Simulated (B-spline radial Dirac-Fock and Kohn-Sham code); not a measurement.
# X-ray scattering factor of Ag³⁷⁺

System: Ag³⁷⁺, [He] 2s2 2p6.

These are calculated numbers from a radial atomic solver; the model is configuration-average Dirac-Fock orbitals. f₀ is the Fourier transform of the spherical electron density, S the Waller-Hartree incoherent function, and s = sin θ/λ. The electron scattering factor follows from the Mott-Bethe formula f_e = 0.023934 Å⁻¹·(Z − f₀)/s².

```
s (Å⁻¹)      f₀      S  f_e (Å)
      0  10.000  0.000        –
   0.07   9.995  0.006  180.751
   0.08   9.993  0.008  138.393
    0.1   9.990  0.012   88.580
   0.13   9.983  0.020   52.424
   0.16   9.974  0.030   34.617
    0.2   9.959  0.047   22.163
   0.24   9.941  0.068   15.399
    0.3   9.908  0.106    9.864
   0.38   9.853  0.169    6.157
   0.47   9.777  0.257    4.033
   0.59   9.651  0.401    2.568
   0.73   9.472  0.604    1.685
   0.91   9.196  0.914    1.093
   1.13   8.797  1.356    0.716
   1.41   8.213  1.991    0.467
   1.76   7.404  2.841    0.306
   2.19   6.371  3.882    0.203
   2.72   5.158  5.042    0.135
   3.39   3.868  6.210    0.090
   4.23   2.720  7.216    0.059
   5.26   1.905  7.972    0.039
   6.56   1.419  8.548    0.025
```

f₀ starts at the number of electrons, 10, and has fallen to half at s ≈ 2.80 Å⁻¹. The sum of ⟨r²⟩ over the electrons is 0.1394 bohr². For an ion f_e diverges as s goes to zero, because of the net charge.
